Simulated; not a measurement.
Charge is removed step by step from the 4s down level of Cf3+, starting from [Ar] 3d10 4s(up 1, down 1) 4p6 4d10 4f14 5s2 5p6 5d10 5f9 6s2 6p6. All-electron calculation, scalar-relativistic Kohn-Sham, PBE, spin-polarised, spherical densities, point nucleus; open shells are filled with parallel spins first (spin-orbit coupling, left out, can overturn this in heavy ions). Program: a radial shooting solver on a logarithmic mesh with Libxc functionals.

| removed (e) | E - E(0) (eV) | eigenvalue (eV) | E minus straight line (eV) |
|---|---|---|---|
| 0 | 0.000 | -1798.4 | 0.000 |
| 0.25 | 450.12 | -1808.9 | -4.026 |
| 0.5 | 902.91 | -1819.7 | -5.388 |
| 0.75 | 1358.4 | -1830.5 | -4.056 |
| 1 | 1816.6 | -1841.5 | 0.000 |

Removing the whole electron costs 1816.6 eV by Delta-SCF, against 1798.4 eV from minus the eigenvalue at the starting occupation. Slater's transition state (half an electron removed) gives 1819.7 eV. Integrating minus the eigenvalue over the occupation (Janak's theorem) gives 1819.7 eV. In this scalar-relativistic scheme the density is built from large components alone, so the theorem holds only approximately. The mean slope of the eigenvalue, de/dn, is 43.1 eV per electron.

Timing: 5 timed runs behind this needed 0.35 to 0.36 s of wall time each (median 0.36 s), on one thread (processor not recorded).
